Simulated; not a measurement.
Ra35+, configuration [Kr] 4d10 4f7 (the NIST ground configuration).

All-electron calculation, Dirac Kohn-Sham, PBE, spin-unpolarised, spherical densities, finite nucleus; open shells fill j = l - 1/2 first; Fermi nuclear charge, rms radius 5.7211 fm. Program: a radial shooting solver on a logarithmic mesh with Libxc functionals.

Energy parts (eV):
total: -663497.99
kinetic: 796983.17
electron-nucleus: -1628954.40
Hartree: 179101.12
exchange-correlation: -10627.87

Orbitals (lengths in bohr, moments of r in powers of bohr; <r^-3> diverges for s and p1/2; r(max) is where P^2 peaks; r(90%) holds 90 % of the orbital's charge):
orbital  occ.  eigenvalue (eV)  <r^-3>    r(max)      <r>  r(90%)  small-component weight
1s1/2       2        -105176.1       -  0.008784  0.01457  0.0269                1.15e-01
2s1/2       2        -20344.51       -   0.05190  0.06046  0.0953                2.68e-02
2p1/2       2        -19651.05       -   0.03743  0.04920  0.0829                2.70e-02
2p3/2       4        -16574.78   30100   0.04585  0.05888  0.0957                2.32e-02
3s1/2       2        -5981.800       -    0.1460   0.1568   0.231                9.20e-03
3p1/2       2        -5665.490       -    0.1355   0.1476   0.223                9.15e-03
3p3/2       4        -4960.335    7385    0.1522   0.1648   0.247                8.06e-03
3d3/2       4        -4448.444    1306    0.1175   0.1425   0.221                7.94e-03
3d5/2       6        -4301.976    1031    0.1220   0.1476   0.228                7.66e-03
4s1/2       2        -2324.146       -    0.3208   0.3325   0.474                3.53e-03
4p1/2       2        -2182.620       -    0.3164   0.3299   0.476                3.44e-03
4p3/2       4        -1984.827    2117    0.3467   0.3601   0.517                3.06e-03
4d3/2       4        -1756.925   359.0    0.3326   0.3526   0.518                2.89e-03
4d5/2       6        -1718.033   278.5    0.3411   0.3612   0.529                2.79e-03
4f5/2       6        -1428.561   71.48    0.2849   0.3382   0.511                2.50e-03
4f7/2       1        -1417.732   67.67    0.2883   0.3420   0.516                2.47e-03

The highest occupied level is 4f7/2 at -1417.7 eV. For comparison, the ionisation energy in NIST's Atomic Spectra Database is 1460 eV (theoretical). In exact Kohn-Sham theory the highest level is minus the ionisation energy, but local and semilocal functionals leave it too shallow, through self-interaction and a potential that decays too fast; potentials with the right tail come closer. Summed over all electrons, <r^2> = 3.985 bohr^2, which gives a Langevin (diamagnetic) susceptibility term of -3.16 x 10^-6 cm^3/mol. The electron density at the nucleus is 4.427e+06 e/bohr^3.

Beside tabulated values, note that spin-unpolarised runs miss the spin-polarisation part of the exchange energy of open shells.

Timing: the calculation behind this needed 0.16 s (wall time) on one thread (processor not recorded).
